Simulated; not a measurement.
Born–Oppenheimer molecular dynamics of Cl₂FGaH₂ (6 atoms, charge 0, multiplicity 1). It starts at the highest image of a converged band, a first-order saddle point between two minima.

The calculation used an electronic-structure code, RKS PBE/def2-SVP.

```
ensemble                      : NVE (velocity Verlet)
time step                     : 0.5 fs
steps asked                   : 200
starting velocities drawn for : 300 K
seed                          : 7131
```

First frame:

```xyz
6
Properties=species:S:1:pos:R:3
Ga 0.015 -0.256 -0.075
H 0.023 0.016 1.677
Cl 1.889 0.196 -1.007
Cl -1.884 0.136 -0.983
F 0.046 -1.988 0.863
H 0.038 -1.016 1.606
```

Task: What does the run give?

Result: All steps were run.

```json
{
  "steps done": "200",
  "time covered": "100 fs",
  "mean temperature over the second half": "1298 K",
  "spread of the potential energy over the second half": "9.3 meV per atom",
  "mean potential energy of the second half above the start": "-86.0 meV per atom"
}
```

The conserved energy stayed within 0.14 meV per atom of its start (net change -0.042 meV per atom), so the integration is sound. The kinetic energy rose, since the run started high on the potential surface and went downhill. It ends in pieces (Cl2FGa + H2), so much of that is their flight and rotation, not heat. A run of 0.1 ps of so small a system gives no equilibrium averages. The orbitals stay closed-shell, which can raise the energy where a bond breaks towards radicals; this wasn't checked here.

Task: What happens to the structure?

Result: Between its relaxed ends the band would form Ga1–F5, H2–H6 and break Ga1–H2, F5–H6. These pairs go: Ga1–F5 1.97 → 1.76 Å, H2–H6 1.03 → 0.75 Å, Ga1–H2 1.77 → 6.81 Å, F5–H6 1.22 → 7.08 Å. In the last frame they stand as after the step (other bonds may differ from the relaxed reactants and products). Also parted: Ga1–H6 1.84 → 7.20 Å. It ends as Cl2FGa + H2. Pairs count as bonded within 1.25 times the sum of covalent radii (0.12 Å more for H–H). This is one draw of velocities; another would differ in detail.

Task: How do temperature and energy run in time?

Result: 
| time (fs) | T (K) | potential energy less start (eV) | conserved less start (meV/atom) |
| --- | --- | --- | --- |
| 0 | 300 | 0.000 | 0.00 |
| 3 | 195 | 0.054 | 0.06 |
| 6 | 167 | 0.069 | 0.08 |
| 9 | 305 | -0.002 | 0.00 |
| 12 | 288 | 0.006 | 0.06 |
| 15 | 432 | -0.068 | 0.04 |
| 18 | 725 | -0.219 | 0.06 |
| 21 | 1067 | -0.397 | -0.04 |
| 24 | 1268 | -0.501 | 0.01 |
| 27 | 1380 | -0.558 | 0.08 |
| 30 | 1451 | -0.595 | -0.03 |
| 33 | 1401 | -0.570 | -0.07 |
| 36 | 1247 | -0.489 | 0.05 |
| 39 | 1135 | -0.431 | 0.13 |
| 42 | 1174 | -0.451 | 0.06 |
| 45 | 1326 | -0.531 | -0.06 |
| 48 | 1440 | -0.590 | -0.04 |
| 51 | 1452 | -0.595 | 0.08 |
| 54 | 1421 | -0.579 | 0.07 |
| 57 | 1351 | -0.544 | -0.01 |
| 60 | 1258 | -0.496 | -0.02 |
| 63 | 1176 | -0.452 | 0.07 |
| 66 | 1155 | -0.442 | 0.11 |
| 69 | 1240 | -0.486 | -0.01 |
| 72 | 1341 | -0.539 | -0.06 |
| 75 | 1405 | -0.571 | 0.03 |
| 78 | 1435 | -0.586 | 0.10 |
| 81 | 1408 | -0.572 | 0.04 |
| 84 | 1322 | -0.529 | -0.06 |
| 87 | 1186 | -0.458 | -0.02 |
| 90 | 1104 | -0.415 | 0.10 |
| 93 | 1174 | -0.451 | 0.09 |
| 96 | 1299 | -0.517 | -0.01 |
| 99 | 1356 | -0.546 | -0.05 |

The run took 4.3 min on 2 threads of Arm Neoverse V1, with other jobs on the host, peak memory 0.14 GiB.
